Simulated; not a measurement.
Isolated molecules relaxed with PBE0-D4/def2-TZVP; ΔE leaves out vibrations. CCSD(T)/CBS adds triple-zeta CCSD(T) − MP2 to the extrapolated MP2 energy (def2 sets, frozen cores). This one scheme is used for every species. Functionals use def2-TZVPP. B3LYP here is the variant with VWN-RPA as its local correlation; programs differ in this. Each species was taken in one conformer, which may not be the lowest.

Reaction (silylene loss): `F[SiH]([SiH3])[CH2][AlH2]` → `F[SiH2][CH2][AlH2]` + `[SiH2]`

| level | ΔE (eV) | difference from CCSD(T)/CBS |
| --- | --- | --- |
| PBE-D4 | 2.69 | 0.26 |
| r2SCAN-D4 | 2.74 | 0.31 |
| PBE0-D4 | 2.71 | 0.28 |
| B3LYP-D4 | 2.40 | -0.03 |
| ωB97X-V | 2.56 | 0.13 |
| ωB97M-V | 2.38 | -0.05 |
| PBE | 2.57 | 0.14 |
| r2SCAN | 2.71 | 0.28 |
| PBE0 | 2.60 | 0.17 |
| B3LYP | 2.19 | -0.24 |
| MP2/def2-TZVPP | 2.49 | 0.06 |
| SCS-MP2/def2-TZVPP | 2.32 | -0.11 |
| CCSD(T)/def2-TZVPP | 2.35 | -0.08 |
| HF/def2-QZVPP | 1.93 | -0.50 |
| HF/CBS(def2) | 1.93 | -0.50 |
| MP2/CBS(def2) | 2.57 | 0.14 |
| CCSD(T)/CBS | 2.43 | 0 |

Largest T1 diagnostic among the species: 0.014.

From PBE to PBE0 (25 % exact exchange), in def2-TZVPP and without D4, ΔE moves by +0.03 eV. The D4 term adds +0.20 eV with B3LYP and +0.11 eV with PBE0; it sums over pairs of atoms, weighted by their polarisabilities, and B3LYP, whose exchange is more repulsive, gets the larger term.

CCSD(T)/CBS has its own doubt, a few kJ/mol and more with outer-core shells, so smaller differences from it don't rank the levels.

Wall-clock times of runs on species here (3 to 13 atoms): CCSD(T)/def2-QZVPP single point, 2.1 s on 2 threads; B3LYP-D4/def2-TZVPP single point (3 runs), 0.3 to 9 s each on 2 to 4 threads; wB97M-V/def2-TZVPP single point (3 runs), 0.85 to 21 s each on 2 to 4 threads; CCSD(T)/def2-TZVPP single point (3 runs), 0.35 s to 5.5 min each on 2 to 4 threads. The processor was Arm Neoverse V1 (where recorded). Some hosts were shared, so the times are rough. The program was a development build.
